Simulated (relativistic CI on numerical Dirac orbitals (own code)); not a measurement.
# Es18+: computed level list

Method of calculation: Dirac-Coulomb-Breit CI, KLI orbitals optimised for each configuration, model QED (radiative potential, 1s self-energy scaled to tabulated hydrogen-like ionisation energies), unscaled Slater integrals (own radial code, finite nucleus).

CI space (outside the closed core [Xe] 4f14): 5d10 5f 6s2, 5d10 6s2 6p, 5d10 5f3, 5d10 5f2 6s, 5d10 5f 6s 6p, 5d10 6s 6p2, 5d10 5f2 6p, 5d10 5f 6s 6d, 5d10 6s2 5g, 5d10 6s2 6d, 5d9 5f2 6s2, 5d10 5f 6s 6f, 5d10 5f2 6d, 5d10 6s2 7s, 5d10 5f 6p 6d, 5d10 5f 6s 6g, 5d10 5f2 7s, 5d10 5f2 5g, 5d10 6s2 6f, 5d10 6s 6p 6f, 5d10 6s 6d2, 5d10 6s2 7p, 5d10 5f2 6f, 5d10 5f 6s 7s, 5d10 5f 6p 7s, 5d10 5f 6p2, 5d10 6p3, 5d10 5g 6p2, 5d10 6p2 6d, 5d10 5f 6d2, 5d10 6p 6d2, 5d10 5g 6d2, 5d10 6d3, 5d10 6s 6p 6d, 5d10 6s 6p 7s, 5d10 6p2 7s, 5d10 6p 6d 7s, 5d10 6s 5g 6p, 5d10 5g 6p 6d, 5d10 5f 5g2, 5d10 5g2 6p, 5d10 5g3, 5d10 5g2 6d, 5d10 5f 6f2, 5d10 6p 6f2, 5d10 5g 6f2, 5d10 6d 6f2. Double excitations out of closed p, d and f shells are left out; levels of such configurations are missing from the list, as are those of other unlisted configurations, and high levels can miss mixing partners. Some configurations lack a partner that the ground configuration has and come out too high, among them 5d9 5f2 6s2, 5d10 6s2 6f, 5d10 6s2 7p, 5d10 6s2 7s.

The lowest level is 5d10 5f 6s2 2F°_5/2, with 99 % of that term; Hund's rules for 5d10 5f 6s2 give 2F° with J = 5/2, in agreement.

| No. | Configuration | Term | J | E (cm⁻¹) | % | jj configuration (%) |
| --- | --- | --- | --- | --- | --- | --- |
| 1 | 5d10 5f 6s2 | 2F° | 5/2 | 0 | 99 | 5f5/2 (99) |
| 2 | 5d10 5f 6s2 | 2F° | 7/2 | 22725 | 99 | 5f7/2 (99) |
| 3 | 5d10 6s2 6p | 2P° | 1/2 | 52996 | 99 | 6p1/2 (99) |
| 4 | 5f2(3H) 6s | 4H | 7/2 | 174871 | 89 | 5f5/2^2 6s (96) |
| 5 | 5f2(3H) 6s | 4H | 9/2 | 181186 | 69 | 5f5/2^2 6s (84) |
| 6 | 5f2(3F) 6s | 4F | 3/2 | 185220 | 84 | 5f5/2^2 6s (85) |
| 7 | 5f2(3F) 6s | 4F | 5/2 | 189956 | 70 | 5f5/2^2 6s (73) |
| 8 | 5f2(3H) 6s | 4H | 11/2 | 197291 | 93 | 5f5/2 5f7/2 6s (94) |
| 9 | 5f2(3F) 6s | 4F | 9/2 | 201216 | 33 | 5f5/2 5f7/2 6s (89) |
| 10 | 5f2(3F) 6s | 4F | 7/2 | 201527 | 83 | 5f5/2 5f7/2 6s (96) |
| 11 | 5f2(3H) 6s | 2H | 9/2 | 209676 | 69 | 5f5/2 5f7/2 6s (89) |
| 12 | 5f2(3H) 6s | 4H | 13/2 | 211062 | 91 | 5f7/2^2 6s (60) |
| 13 | 5f2(1G) 6s | 2G | 7/2 | 211354 | 56 | 5f5/2 5f7/2 6s (86) |
| 14 | 5f2(3F) 6s | 2F | 5/2 | 212811 | 49 | 5f5/2 5f7/2 6s (76) |
| 15 | 5d10 5f 6s 6p | 4G | 5/2 | 218053 | 63 | 5f5/2 6s 6p1/2 (95) |
| 16 | 5f2(3P) 6s | 4P | 1/2 | 218742 | 84 | 5f5/2^2 6s (74) |
| 17 | 5f2(3P) 6s | 4P | 3/2 | 225358 | 50 | 5f5/2 5f7/2 6s (84) |
| 18 | 5f2(3P) 6s | 4P | 5/2 | 225761 | 47 | 5f5/2 5f7/2 6s (96) |
| 19 | 5f2(3H) 6s | 2H | 11/2 | 226143 | 64 | 5f5/2 5f7/2 6s (75) |
| 20 | 5f2(1G) 6s | 2G | 9/2 | 227836 | 48 | 5f7/2^2 6s (95) |
| 21 | 5f2(3P) 6s | 4P | 3/2 | 231928 | 47 | 5f5/2 5f7/2 6s (70) |
| 22 | 5d10 5f 6s 6p | 4G | 7/2 | 234661 | 47 | 5f5/2 6s 6p1/2 (85) |
| 23 | 5f2(1I) 6s | 2I | 13/2 | 238813 | 91 | 5f5/2 5f7/2 6s (60) |
| 24 | 5f2(3F) 6s | 2F | 7/2 | 238934 | 71 | 5f7/2^2 6s (86) |
| 25 | 5f2(1I) 6s | 2I | 11/2 | 241961 | 67 | 5f7/2^2 6s (69) |
| 26 | 5f2(3P) 6s | 4P | 5/2 | 242061 | 18 | 5f5/2 6s 6p1/2 (64) |
| 27 | 5d10 5f 6s 6p | 4F | 3/2 | 242935 | 46 | 5f5/2 6s 6p1/2 (79) |
| 28 | 5f2(3P) 6s | 2P | 1/2 | 245307 | 87 | 5f5/2 5f7/2 6s (86) |
| 29 | 5d10 5f 6s 6p | 4D | 7/2 | 246918 | 40 | 5f7/2 6s 6p1/2 (90) |
| 30 | 5f2(1D) 6s | 2D | 5/2 | 251282 | 43 | 5f7/2^2 6s (71) |
| 31 | 5f2(3P) 6s | 2P | 3/2 | 261134 | 73 | 5f7/2^2 6s (75) |
| 32 | 5d10 5f 6s 6p | 4G | 9/2 | 263640 | 35 | 5f7/2 6s 6p1/2 (94) |
| 33 | 5d10 5f 6s 6p | 2F | 5/2 | 268285 | 42 | 5f7/2 6s 6p1/2 (87) |
| 34 | 5d10 5f 6s 6p | 2G | 7/2 | 271537 | 49 | 5f7/2 6s 6p1/2 (94) |
| 35 | 5f2(1S) 6s | 2S | 1/2 | 285019 | 62 | 5f7/2^2 6s (73) |
| 36 | 5d10 6s2 6p | 2P° | 3/2 | 297235 | 99 | 6p3/2 (99) |
| 37 | 6s 6p2(3P) | 4P | 1/2 | 316683 | 47 | 6s 6p1/2^2 (74) |
| 38 | 5d10 5f3 | 4I° | 9/2 | 364315 | 75 | 5f5/2^3 (89) |
| 39 | 5d10 5f3 | 4I° | 11/2 | 381708 | 92 | 5f5/2^2 5f7/2 (96) |
| 40 | 5d10 5f3 | 4F° | 3/2 | 381726 | 42 | 5f5/2^3 (86) |
| 41 | 5d10 5f3 | 4G° | 5/2 | 393666 | 42 | 5f5/2^3 (72) |
| 42 | 5d10 5f3 | 2G° | 9/2 | 393672 | 34 | 5f5/2^2 5f7/2 (86) |
| 43 | 5d10 5f3 | 4I° | 13/2 | 394659 | 81 | 5f5/2^2 5f7/2 (54) |
| 44 | 5d10 5f3 | 4S° | 3/2 | 397526 | 47 | 5f5/2^2 5f7/2 (92) |
| 45 | 5d10 5f3 | 4F° | 5/2 | 399425 | 51 | 5f5/2^2 5f7/2 (86) |
| 46 | 5d10 5f3 | 2G° | 7/2 | 400569 | 48 | 5f5/2^2 5f7/2 (94) |
| 47 | 5d10 5f3 | 4I° | 15/2 | 405108 | 63 | 5f5/2^2 5f7/2 (46) |
| 48 | 5d10 5f3 | 4G° | 7/2 | 407887 | 65 | 5f5/2^2 5f7/2 (86) |
| 49 | 5d10 5f3 | 2H° | 11/2 | 412747 | 51 | 5f5/2^2 5f7/2 (55) |
| 50 | 5d10 5f3 | 2K° | 13/2 | 413680 | 74 | 5f5/2 5f7/2^2 (57) |
| 51 | 5d10 5f3 | 4F° | 9/2 | 413781 | 51 | 5f5/2 5f7/2^2 (72) |
| 52 | 5d10 5f3 | 4D° | 3/2 | 415173 | 30 | 5f5/2^2 5f7/2 (62) |
| 53 | 5d10 5f3 | 2P° | 1/2 | 415754 | 59 | 5f5/2^2 5f7/2 (89) |
| 54 | 5d10 5f3 | 2D° | 5/2 | 416507 | 41 | 5f5/2^2 5f7/2 (82) |
| 55 | 5d10 5f3 | 2G° | 7/2 | 421010 | 47 | 5f5/2 5f7/2^2 (92) |
| 56 | 5d10 5f3 | 4G° | 9/2 | 421166 | 73 | 5f5/2 5f7/2^2 (72) |
| 57 | 5d10 5f3 | 2D° | 3/2 | 423928 | 37 | 5f5/2 5f7/2^2 (68) |
| 58 | 5d10 5f3 | 2L° | 15/2 | 423945 | 51 | 5f5/2^2 5f7/2 (51) |
| 59 | 5f2(3H) 6p | 4I° | 9/2 | 425543 | 53 | 5f5/2^2 6p1/2 (92) |
| 60 | 5d10 5f3 | 2H° | 11/2 | 425719 | 66 | 5f5/2 5f7/2^2 (49) |
| 61 | 5d10 5f3 | 2D° | 5/2 | 429066 | 69 | 5f5/2 5f7/2^2 (88) |
| 62 | 5d10 5f3 | 4G° | 11/2 | 433861 | 59 | 5f5/2 5f7/2^2 (80) |
| 63 | 5d10 5f3 | 4D° | 1/2 | 433882 | 58 | 5f5/2 5f7/2^2 (85) |
| 64 | 5d10 5f3 | 2H° | 9/2 | 435844 | 46 | 5f5/2 5f7/2^2 (46) |
| 65 | 5d10 5f3 | 4D° | 7/2 | 437983 | 78 | 5f5/2 5f7/2^2 (57) |
| 66 | 5d10 5f3 | 2I° | 13/2 | 438899 | 86 | 5f5/2 5f7/2^2 (92) |
| 67 | 5d10 5f3 | 4D° | 3/2 | 438964 | 33 | 5f5/2 5f7/2^2 (73) |
| 68 | 5f2(3F) 6p | 4G° | 5/2 | 439236 | 42 | 5f5/2^2 6p1/2 (76) |
| 69 | 5f2(3H) 6p | 2G° | 7/2 | 440566 | 35 | 5f5/2^2 6p1/2 (87) |
| 70 | 5d10 5f3 | 2G° | 9/2 | 444525 | 39 | 5f7/2^3 (60) |

Energies count from the lowest computed level; ° marks odd parity. Percentages are summed over parent terms; the parents shown are those of the largest component, closed shells are left out there. Filled j subshells are mostly left out of the jj labels.

The mean weight of the leading LS term, summed over parents, in these 70 levels is 60 %, and that of the leading jj configuration (from the same eigenvectors) 80 %, so jj coupling describes them better and the LS labels are nominal.

At this charge transitions that keep the count of f electrons are usually good to a few per cent. Terms inside the open d or f shell come out 10 to 20 % too wide with unscaled integrals. Levels that differ in their count of f electrons can be misplaced by several ten thousand cm⁻¹, since the correlation energy of f electrons is missing or only estimated; rates across such gaps can be off by orders of magnitude.

LS names give the leading component of a level, which can be under half, so a name can repeat, a term be missing and a line seem to break the LS rules.

Time and hardware: the calculation behind this took 4.5 s (wall time) on one thread of Intel Xeon 6975P-C (Granite Rapids). The host was shared, so the time is rough.
